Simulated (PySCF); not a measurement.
Ligand exchange on a metal centre used in film growth or etching (Zn OCH3-N(CH3)2). Isolated molecules, 0 K electronic values unless said otherwise. One relaxed conformer stands for each flexible species; it need not be the lowest.

The numbers are results of PBE-D3(BJ)/def2-TZVP // r2SCAN-D4/def2-SVP run with PySCF 2.14.0, not measurements. All candidates: neutral, multiplicity 1. 

```
Property          Value
-------------  --------
HOMO           -5.95 eV
LUMO           -1.90 eV
HOMO–LUMO gap   4.05 eV
```

Task: Say which member has these values.
A. [Zn(OCH3)2]
B. [Zn(N(CH3)2)2]
C. [Zn(OCH3)(N(CH3)2)]

Result: A, [Zn(OCH3)2]. The others give [Zn(N(CH3)2)2]: -4.50 eV, -1.03 eV, 3.47 eV; [Zn(OCH3)(N(CH3)2)]: -4.70 eV, -1.47 eV, 3.23 eV
